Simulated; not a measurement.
Species: Hs XVI. Configuration: [Xe] 4f14 5d10 5f(5/2: 6, 7/2: 6) 6s1 6p(1/2: 2, 3/2: 0) (not the ground configuration).

All-electron calculation, Dirac Kohn-Sham, BLYP, spin-unpolarised, spherical densities, finite nucleus; Fermi nuclear charge, rms radius 5.97 fm (estimated from 0.836 A^(1/3) + 0.57 fm). Program: a radial shooting solver on a logarithmic mesh with Libxc functionals.

Energy parts (hartree):
| part | energy |
|---|---|
| total | -42792.1875 |
| kinetic | 58775.6349 |
| electron-nucleus | -115411.1541 |
| Hartree | 14486.9727 |
| exchange-correlation | -643.6410 |

Orbitals (lengths in bohr, moments of r in powers of bohr; r(max) is where P^2 peaks; r(90%) holds 90 % of the orbital's charge):
| orbital | occ. | eigenvalue (hartree) | <r> | <1/r> | r(90%) | r(max) |
|---|---|---|---|---|---|---|
| 1s1/2 | 2 | -6385.900 | 0.01052 | 169.8 | 0.0199 | 0.005810 |
| 2s1/2 | 2 | -1282.817 | 0.04319 | 44.91 | 0.0695 | 0.03715 |
| 2p1/2 | 2 | -1248.018 | 0.03386 | 45.30 | 0.0589 | 0.02481 |
| 2p3/2 | 4 | -923.3594 | 0.04654 | 27.52 | 0.0759 | 0.03611 |
| 3s1/2 | 2 | -347.4168 | 0.1139 | 15.89 | 0.169 | 0.1064 |
| 3p1/2 | 2 | -330.5809 | 0.1056 | 15.89 | 0.161 | 0.09708 |
| 3p3/2 | 4 | -252.7432 | 0.1282 | 11.16 | 0.192 | 0.1191 |
| 3d3/2 | 4 | -226.3016 | 0.1095 | 11.06 | 0.170 | 0.09029 |
| 3d5/2 | 6 | -212.3920 | 0.1157 | 10.30 | 0.178 | 0.09578 |
| 4s1/2 | 2 | -104.2299 | 0.2446 | 6.787 | 0.351 | 0.2355 |
| 4p1/2 | 2 | -96.10109 | 0.2403 | 6.702 | 0.349 | 0.2299 |
| 4p3/2 | 4 | -74.23926 | 0.2821 | 5.089 | 0.407 | 0.2705 |
| 4d3/2 | 4 | -61.52816 | 0.2739 | 4.921 | 0.404 | 0.2565 |
| 4d5/2 | 6 | -57.85977 | 0.2853 | 4.651 | 0.420 | 0.2672 |
| 4f5/2 | 6 | -41.14169 | 0.2651 | 4.432 | 0.404 | 0.2197 |
| 4f7/2 | 8 | -40.07846 | 0.2704 | 4.331 | 0.412 | 0.2242 |
| 5s1/2 | 2 | -33.31521 | 0.4866 | 3.132 | 0.685 | 0.4713 |
| 5p1/2 | 2 | -29.75690 | 0.4959 | 3.029 | 0.703 | 0.4769 |
| 5p3/2 | 4 | -23.62252 | 0.5777 | 2.408 | 0.817 | 0.5539 |
| 5d3/2 | 4 | -18.39502 | 0.6130 | 2.211 | 0.882 | 0.5753 |
| 5d5/2 | 6 | -17.48990 | 0.6372 | 2.103 | 0.916 | 0.5973 |
| 6s1/2 | 1 | -13.06487 | 0.9570 | 1.467 | 1.33 | 0.9243 |
| 6p1/2 | 2 | -11.71996 | 1.005 | 1.384 | 1.40 | 0.9654 |
| 5f5/2 | 6 | -11.32667 | 0.7312 | 1.764 | 1.09 | 0.6488 |
| 5f7/2 | 6 | -11.13409 | 0.7444 | 1.727 | 1.11 | 0.6605 |
| 6p3/2 | 0 | -10.13296 | 1.151 | 1.158 | 1.60 | 1.113 |

The highest occupied level is 5f7/2 at -302.97 eV. The electron density at the nucleus is 2.46e+07 e/bohr^3. The density falls to 0.001 e/bohr^3 at r = 2.08 bohr. Summed over all electrons, <r^2> = 20.79 bohr^2, which gives a Langevin (diamagnetic) susceptibility term of -16.5 x 10^-6 cm^3/mol.

Timing: the calculation behind this took 0.25 s (wall time) on one thread (processor not recorded).
